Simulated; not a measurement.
Exchange energies: the exact (Fock) value of the Kohn-Sham orbitals and density-functional approximations, as 100 (|E| - |E exact|)/|E exact|, negative where the magnitude is too small. Species: Hg69+ [Ne] 3s1; Au [Xe] 4f14 5d10 6s1; Fr4+ [Hg] 6p3. Method: non-relativistic Kohn-Sham, exchange-only B88, spin-polarised, spherical densities, point nucleus; computed with a radial shooting solver on a logarithmic mesh with Libxc functionals. Every spin shell is full or empty, so the densities are truly spherical. Functionals are evaluated on that one density, not self-consistently.

exact (hartree): Hg69+ -138.662; Au -338.019; Fr4+ -393.245
LDA: Hg69+ -7.80; Au -3.78; Fr4+ -3.71
RPBE: Hg69+ -0.27; Au -0.18; Fr4+ -0.26
PW91: Hg69+ -0.40; Au +0.09; Fr4+ 0.00
PW86: Hg69+ +0.03; Au -0.34; Fr4+ -0.46
OPTX: Hg69+ +0.13; Au +1.92; Fr4+ +1.95
WC: Hg69+ -1.74; Au -0.58; Fr4+ -0.64
AM05: Hg69+ -6.79; Au -3.58; Fr4+ -3.52
SOGGA: Hg69+ -3.61; Au -1.77; Fr4+ -1.79
B86b: Hg69+ -0.21; Au +0.04; Fr4+ -0.04
G96: Hg69+ +0.02; Au +0.50; Fr4+ +0.43
EV93: Hg69+ +0.76; Au -0.47; Fr4+ -0.57
revTPSS: Hg69+ -0.87; Au -0.86; Fr4+ -0.93
r2SCAN: Hg69+ -0.13; Au -0.15; Fr4+ -0.23
Tao-Mo: Hg69+ -0.61; Au -0.80; Fr4+ -0.87

Time and hardware: 3 timed runs behind this took 0.14 to 0.44 s of wall time each, on one thread (processor not recorded).
